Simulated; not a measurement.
One change: `O=C=NP` becomes `O=C=[N][InH2]`.

PBE0-D4/def2-TZVP geometries, multiplicity 1. Each molecule was computed in one conformer, which needn't be the lowest.

Elements past krypton have def2 core potentials.

```csv
property,`O=C=NP`
HOMO energy (PBE0/def2-TZVPP) / eV,-7.52
HOMO–LUMO gap (ωB97M-V/def2-TZVPP) / eV,11.18
"ideal-gas entropy at 298 K and 1 bar (rigid rotor, harmonic PBE0-D4/def2-TZVP) / J/(mol·K)",300
LUMO energy (PBE0/def2-TZVPP) / eV,-0.43
LUMO energy (ωB97M-V/def2-TZVPP) / eV,1.53
size of the dipole moment (ωB97M-V/def2-TZVPP) / D,2.15
```

(1) What does the change do to each property? (Best estimate.)

Results:

(1) The program gave:
```csv
property,`O=C=[N][InH2]`,shift
HOMO energy (PBE0/def2-TZVPP) / eV,-7.99,-0.47
HOMO–LUMO gap (ωB97M-V/def2-TZVPP) / eV,9.59,-1.59
"ideal-gas entropy at 298 K and 1 bar (rigid rotor, harmonic PBE0-D4/def2-TZVP) / J/(mol·K)",328,28
LUMO energy (PBE0/def2-TZVPP) / eV,-2.10,-1.67
LUMO energy (ωB97M-V/def2-TZVPP) / eV,-0.60,-2.13
size of the dipole moment (ωB97M-V/def2-TZVPP) / D,3.96,1.81
```

With PBE0 the HOMO falls by 0.47 eV and the LUMO falls by 1.67 eV, so the gap narrows by about 1.20 eV. PBE moves the HOMO by -0.33 eV and ωB97M-V by -0.54 eV. Dipoles are sizes alone; their direction can turn.

Positive LUMOs are unbound, so they and the gaps depend on the basis.

Wall-clock times of runs on species here (6 atoms): PBE0-D4/def2-TZVPP single point (2 runs), 0.8 to 1.9 s each; B97M-V/def2-TZVPP single point (2 runs), 1.7 to 7.5 s each; PBE0-D4/def2-TZVP relaxation (2 runs), 21 to 23 s each; PBE0-D4/def2-TZVP vibrational analysis (2 runs), 26 to 57 s each. They ran on 2 to 4 threads of Arm Neoverse V1 or Intel Xeon 6975P-C. The hosts were shared with other jobs. The program was a development build.
